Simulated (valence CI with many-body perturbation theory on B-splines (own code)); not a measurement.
## Energy levels of Es⁵⁷⁺

Computed by relativistic CI+MBPT: six valence electrons over a frozen Dirac-Fock core [Kr], radial functions for each j: 7 s, 7 p, 8 d, 6 f, 4 g, 1 h, with the one-electron correlation potential Σ1 (screened to all orders), the two-electron term Σ2, the three-electron term Σ3, Breit, model QED; selected single and double excitations, second order for the rest, scaled by the run's own slope (own B-spline code, finite nucleus).

The last digits are not significant, and no measured levels were compared; by estimate large intervals hold to a few tenths of a per cent, small ones and those within an open d or f shell to about a per cent. Among the levels kept, up to 690 cm⁻¹ of a level comes from second order outside the variational space, and about a tenth of that is noise between levels of different J, which matters for small intervals. The list stops below the first excitations out of the core. Only levels of the ground parity were solved; by the run's estimate the other parity begins above the list, which can be wrong where configurations are misplaced.

Levels 1 to 29 of 29, with energies above the lowest level, (4d3/2^4 4d5/2^2) J=4. "Leading %" is the weight of the configuration and term that name the level; weights of strongly mixed levels are sums over their largest components and can fall short, and the name can then belong to a minority configuration. In the jj column 3d3/2^4 stands for four electrons in 3d with j = 3/2. Lifetimes count E1, E2, E3, M1 and M2 decay at the calculated energies, and are blank where another channel may lead or the interval is too uncertain; long ones can be off by a factor of two.

| No. | Configuration | Term | J | E (eV) | Leading % | Leading jj | g | Lifetime |
| --- | --- | --- | --- | --- | --- | --- | --- | --- |
| 1 | 4d⁶ | ³F | 4 | 0.00 | 42 | 4d3/2^4 4d5/2^2 (99 %) | 1.214 |  |
| 2 | 4d⁶ | ³P | 2 | 4.52 | 36 | 4d3/2^4 4d5/2^2 (99 %) | 1.228 | 92.0 s |
| 3 | 4d⁶ | ³P | 0 | 16.13 | 59 | 4d3/2^4 4d5/2^2 (98 %) |  | 212 ms |
| 4 | 4d⁶ | ⁵D | 3 | 78.37 | 54 | 4d3/2^3 4d5/2^3 (99 %) | 1.312 | 160 ns |
| 5 | 4d⁶ | ⁵D | 4 | 78.76 | 46 | 4d3/2^3 4d5/2^3 (99 %) | 1.188 | 183 ns |
| 6 | 4d⁶ | ⁵D | 1 | 81.25 | 40 | 4d3/2^3 4d5/2^3 (99 %) | 1.214 | 137 ns |
| 7 | 4d⁶ | ³G | 5 | 83.70 | 62 | 4d3/2^3 4d5/2^3 (100 %) | 1.129 | 830 ns |
| 8 | 4d⁶ | ³H | 6 | 84.07 | 63 | 4d3/2^3 4d5/2^3 (99 %) | 1.096 | 1.27 ms |
| 9 | 4d⁶ | ³F | 2 | 87.60 | 46 | 4d3/2^3 4d5/2^3 (99 %) | 1.007 | 290 ns |
| 10 | 4d⁶ | ³D | 3 | 88.66 | 34 | 4d3/2^3 4d5/2^3 (99 %) | 1.069 | 495 ns |
| 11 | 4d⁶ | ³P | 0 | 92.98 | 54 | 4d3/2^3 4d5/2^3 (97 %) |  |  |
| 12 | 4d⁶ | ³P | 1 | 96.58 | 74 | 4d3/2^3 4d5/2^3 (99 %) | 1.283 | 373 ns |
| 13 | 4d⁶ | ¹G | 4 | 97.04 | 49 | 4d3/2^3 4d5/2^3 (99 %) | 1.052 | 11.3 μs |
| 14 | 4d⁶ | ³F | 3 | 97.57 | 58 | 4d3/2^3 4d5/2^3 (99 %) | 1.056 | 776 ns |
| 15 | 4d⁶ | ¹D | 2 | 97.60 | 29 | 4d3/2^3 4d5/2^3 (98 %) | 1.119 | 2.27 μs |
| 16 | 4d⁶ | ⁵D | 2 | 159.94 | 66 | 4d3/2^2 4d5/2^4 (99 %) | 1.419 | 79.8 ns |
| 17 | 4d⁶ | ⁵D | 0 | 161.41 | 66 | 4d3/2^2 4d5/2^4 (99 %) |  | 71.1 ns |
| 18 | 4d⁶ | ³H | 4 | 163.56 | 42 | 4d3/2^2 4d5/2^4 (99 %) | 1.107 | 104 ns |
| 19 | 4d⁶ | ⁵D | 3 | 164.81 | 37 | 4d3/2^2 4d5/2^4 (98 %) | 1.202 | 108 ns |
| 20 | 4d⁶ | ³H | 5 | 166.35 | 62 | 4d3/2^2 4d5/2^4 (99 %) | 1.087 | 172 ns |
| 21 | 4d⁶ | ¹I | 6 | 168.56 | 63 | 4d3/2^2 4d5/2^4 (99 %) | 1.052 | 304 ns |
| 22 | 4d⁶ | ³F | 3 | 170.08 | 43 | 4d3/2^2 4d5/2^4 (99 %) | 0.992 | 155 ns |
| 23 | 4d⁶ | ³D | 1 | 170.31 | 51 | 4d3/2^2 4d5/2^4 (98 %) | 0.977 | 126 ns |
| 24 | 4d⁶ | ¹G | 4 | 172.33 | 47 | 4d3/2^2 4d5/2^4 (99 %) | 1.038 | 218 ns |
| 25 | 4d⁶ | ³F | 2 | 172.89 | 35 | 4d3/2^2 4d5/2^4 (99 %) | 1.049 | 191 ns |
| 26 | 4d⁶ | ³F | 2 | 179.82 | 62 | 4d3/2^2 4d5/2^4 (99 %) | 0.910 | 122 ns |
| 27 | 4d⁶ | ³F | 4 | 182.66 | 62 | 4d3/2^2 4d5/2^4 (99 %) | 1.155 | 202 ns |
| 28 | 4d⁶ | ¹D | 2 | 191.79 | 71 | 4d3/2^2 4d5/2^4 (98 %) | 1.034 | 238 ns |
| 29 | 4d⁶ | ¹S | 0 | 202.31 | 76 | 4d3/2^2 4d5/2^4 (98 %) |  | 185 ns |

The ionisation energy to 4d⁵ ²D5/2 of the next ion comes out as 3617.4 eV (NIST: 3616 ± 6 eV (theoretical)). All 29 levels together are meant to be complete up to 208.64 eV.

Run time: the calculation behind this took 21 min of wall time on one thread of Intel Xeon at 2.3 GHz. The host was shared with other jobs, which can slow a run.
